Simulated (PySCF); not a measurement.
## Co(CHO)(CO)4: computed shieldings and shifts

Co(CHO)(CO)4, C5HCoO5, point group C1.

Cartesian coordinates in Å; atom numbers follow the order of the lines, from 1:
```xyz
12

Co   -0.0237   -0.0451   -0.2956
C     0.2244    0.2152    1.6625
O    -0.3224   -0.4032    2.5220
H     0.9473    1.0320    1.9276
C    -0.2314   -0.2033   -2.0817
O    -0.3653   -0.2994   -3.2066
C     1.7474   -0.2625   -0.3194
O     2.8792   -0.4031   -0.3169
C    -0.7768    1.5665   -0.1911
O    -1.2607    2.5967   -0.1149
C    -1.0348   -1.4849    0.1021
O    -1.6677   -2.3916    0.3630
```

GIAO calculations in PySCF 2.14 on the PBE0-D3(BJ)/def2-SVP structure: isolated species, non-relativistic, equivalent atoms averaged; basis pcSseg-1 (pcSseg-2 on Co).

**Question.** Give the isotropic shieldings (ppm) with B3LYP, PBE, PBE0.

**Answer.** 
| atoms | environment | B3LYP | PBE | PBE0 |
| --- | --- | --- | --- | --- |
| Co1 | Co bonded to 5 C | -3484 | -2528 | -3650 |
| O3 | oxygen bonded to C | -532.4 | -471.4 | -541.3 |
| O6/O8/O10/O12 | oxygen bonded to C | -82.8 | -69.8 | -82.7 |
| C2 | carbon bonded to Co, O, H | -61.7 | -50.5 | -55.4 |
| C5/C7/C9/C11 | carbon bonded to Co, O | -36.1 | -22.3 | -32.1 |
| H4 | hydrogen on a carbon bonded to Co, O | 18.65 | 18.52 | 18.50 |
| HOMO–LUMO gap (eV) | – | 4.98 | 3.29 | 5.39 |

**Question.** And the chemical shifts, against references computed in the same way?

**Answer.** 
```tsv
atoms	nucleus, reference	B3LYP	PBE	PBE0
O3	17O, H2O	866.4	806.0	875.9
O6/O8/O10/O12	17O, H2O	416.8	404.4	417.3
C2	13C, TMS	240.9	230.5	239.8
C5/C7/C9/C11	13C, TMS	215.3	202.4	216.5
H4	1H, TMS	12.73	12.68	12.76
```

**Question.** Which part of the shielding of Co1 depends on the functional?

**Answer.** Diamagnetic: B3LYP 2174, PBE 2176, PBE0 2176 ppm; paramagnetic: B3LYP -5659, PBE -4704, PBE0 -5826 ppm. The diamagnetic part, set mainly by inner electrons, hardly moves; the paramagnetic part goes with low-lying magnetically allowed excitations and carries the spread.

**Question.** What couplings does PBE/pcJ-1 (pcSseg-1 on Co) (without the spin–dipole term) give?

**Answer.** 1J(C2,H4) = 191.4, 3J(H4,C5) = 17.0 Hz (averaged over equivalent pairs; isotopes 13C, 1H).

The averaged C atoms aren't alike in the static structure (σ from -47 to -32 ppm); the average presumes fast exchange among these sites. Unscaled 17O shifts of doubly bonded oxygen tend to come out too high, by tens of ppm or more. Experimental scales use liquid or dissolved standards, which lie at an offset from isolated H2O (liquid H2O: subtract about 36 ppm).

Wall time of the runs with 12 atoms in the input: B3LYP/pcSseg-1 Co:pcSseg-2 NMR shielding, 69 s; PBE0/pcSseg-1 Co:pcSseg-2 NMR shielding, 83 s; PBE/pcSseg-1 Co:pcSseg-2 NMR shielding, 3 min; PBE/pcJ-1 Co:pcSseg-1 indirect spin-spin coupling, 3.5 min. They ran on one thread of Arm Neoverse V1. The times give a sense of scale, and aren't a controlled comparison. The hosts were shared with other jobs.
